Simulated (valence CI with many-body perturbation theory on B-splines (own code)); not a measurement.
**Sensitivity of CI+MBPT for Ac⁷⁵⁺**

Computed by valence CI with perturbative core correlation (CI+MBPT): four valence electrons over a frozen Dirac-Fock core [Ne], a basis of 6 s, 6 p, 5 d, 3 f, 1 g functions for each j, with the one-electron correlation potential Σ1, the two-electron term Σ2, the three-electron term Σ3, Breit, model QED; selected CI, second order for the rest, scaled by the run's own slope (own B-spline code, finite nucleus).

No measured spectrum was set against this ion. As an estimate, large intervals hold to a few tenths of a per cent, small ones and those within an open d or f shell to about a per cent.

The reference run has the lowest level (3s^2 3p1/2^2) J=0 and an ionisation energy of 10485.2 eV. Its largest variational space holds 10000 state functions.

Levels are named by their leading jj configuration (3d3/2^4 stands for four electrons in 3d with j = 3/2), which in mixed levels can hold well under half, so a name can repeat and another be missing.

Changed runs:
A. scale of Σ2 1 → 1.2
B. shift of the energy in Σ1 (hartree) 0 → 34.672
C. Breit term on → off
D. closed core [Ne] → [Ne] 3s1 (bad on purpose)

Excitation energies of the reference run in cm⁻¹, and shifts in cm⁻¹:

| Level | Reference | A | B | C |
| --- | --- | --- | --- | --- |
| (3s^2 3p1/2 3p3/2) J=1 | 7015340 | +371 | +128 | +82880 |
| (3s^2 3p1/2 3p3/2) J=2 | 7105590 | +320 | +128 | +90386 |
| (3s 3p1/2^2 3p3/2) J=2 | 8878680 | +197 | +34 | +23097 |
| (3s 3p1/2^2 3p3/2) J=1 | 9129770 | -168 | +44 | +32221 |
| (3s^2 3p1/2 3d3/2) J=2 | 9258660 | -79 | +76 | +98314 |
| (3s^2 3p1/2 3d3/2) J=1 | 9754100 | -1336 | +67 | +75248 |
| (3s^2 3p1/2 3d5/2) J=2 | 11003500 | -587 | +133 | +124278 |
| (3s^2 3p1/2 3d5/2) J=3 | 11024700 | -402 | +134 | +136962 |
| (3s 3p1/2^2 3d3/2) J=1 | 11169000 | -375 | -19 | +21864 |
| (3s 3p1/2^2 3d3/2) J=2 | 11247900 | -434 | -19 | +27568 |
| (3s 3p1/2^2 3d5/2) J=3 | 12866600 | -739 | +38 | +65693 |
| (3s 3p1/2^2 3d5/2) J=2 | 13012000 | -791 | +38 | +60616 |
| Ionisation energy (eV) | 10485.2 | +0.053 | +0.071 | +20.5 |

Run D: It gave no result: the perturbation theory needs a core of closed shells. The program said: "the core must hold closed shells only".

Cost: 4 of the runs behind this needed 12 s of wall time each, on one thread of Arm Neoverse V1. The hosts were shared with other jobs, which can slow a run.
